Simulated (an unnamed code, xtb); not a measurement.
## Ligand exchange: SiH3Br + C2H8Si → SiH3(SiH3) + C2H5Br

Species: SiH3Br `[SiH3]Br`, singlet; C2H8Si `CC[SiH3]`, singlet; SiH3(SiH3) (disilane), singlet; C2H5Br (bromoethane) `CCBr`, singlet. The partners trade Br for SiH3: Si–Br and C–SiH3 bonds give way to Si–SiH3 and C–Br.

Shapes, held fixed at every level: PBE0-D4/def2-TZVP. Programs: unnamed code, xtb 6.7.1. The zero-point and thermal change to 298 K, harmonic and unscaled (PBE0-D4/def2-TZVP), is -1.1 kJ/mol.

Task: Estimate ΔH(298 K) of this reaction.

Result: The highest level, CCSD(T)/def2-TZVPP, gives ΔH(298 K) = +120.1 kJ/mol; the levels span +109.4 to +153.2. The column of differences is taken from that level and isn't an error. No measured value is set beside it here. Relativity is left out for Br. Outer-core shells of Br are correlated, in sets that cover them unevenly. Core time is wall time times threads, on shared x86 and Arm servers, and rough.

```csv
level,kind,ΔH(298 K) (kJ/mol),less CCSD(T)/def2-TZVPP,core time (sum over the molecules)
GFN0-xTB,semi-empirical,+153.2,+33.1,–
HF/def2-TZVPP,Hartree–Fock,+134.8,+14.7,–
SPW92/def2-TZVPP,LDA,+109.4,-10.7,11 s
r2SCAN-D4/def2-TZVPP,meta-GGA,+120.2,+0.1,33 s
PBE0-D4/def2-TZVPP,global hybrid,+116.0,-4.1,18 s
B2PLYP/def2-TZVPP,double hybrid,+123.4,+3.3,31 s
CCSD(T)/def2-SVP,coupled cluster or CI,+121.1,+1.0,14 s
CCSD(T)/def2-TZVPP,coupled cluster or CI,+120.1,0.0,4 min
```

Time and hardware: 42 timed runs behind this, on 1 to 4 threads of various AMD EPYC, Arm Neoverse and Intel Xeon processors (where recorded). Some hosts were shared, so the times are rough. The unnamed code was a development build.
